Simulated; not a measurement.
Relaxation path of Sb5 (start arrangement: centred tetrahedron). Method: B3LYP (VWN5)-D3(BJ)/def2-TZVP with def2 ECPs, unrestricted as run.

```xyz
5

Sb     0.0000     0.0000    -0.0055
Sb     0.0000     0.0000     2.7570
Sb     2.5968     0.0000    -0.9172
Sb    -1.2984     2.2489    -0.9172
Sb    -1.2984    -2.2489    -0.9172
```
Charge 0, spin multiplicity 2.

Energy above the end point at the optimiser's evaluations (trial steps that it rejected included):

```csv
evaluation,kcal/mol
1,87.20
3,86.06
5,84.07
7,65.77
9,26.90
11,13.90
12,12.62
14,6.72
16,1.68
18,0.07
20,0.00
22,0.00
```

Distances along the way (Å):

| evaluation | Sb1–Sb2 | Sb2–Sb3 | Sb2–Sb5 | Sb3–Sb5 |
|---|---|---|---|---|
| 1 | 2.76 | 4.50 | 4.50 | 4.50 |
| 5 | 2.81 | 4.08 | 4.08 | 4.17 |
| 9 | 2.86 | 2.98 | 2.98 | 3.38 |
| 13 | 3.02 | 2.89 | 2.85 | 2.85 |
| 17 | 3.70 | 2.86 | 2.84 | 2.84 |
| 22 | 3.73 | 2.84 | 2.84 | 2.84 |

Outcome: the atoms rearrange to a network that is three-dimensional, 6 bonds (1 Sb with 1 neighbour, 1 Sb with 2 neighbours, 3 Sb with 3 neighbours); minimum (Cs). <S²> is 1.71 against 0.75 for a pure state, so the energy is that of a mixture of spin states. Spin–orbit coupling is left out, which matters for heavy atoms. The multiplicity was held at 2; other spin states were not compared, and one may lie lower. Another start of this set ends 19.0 kcal/mol lower at this level ([Sb]12[Sb]3[Sb]4[Sb]1[Sb]234; C4v).
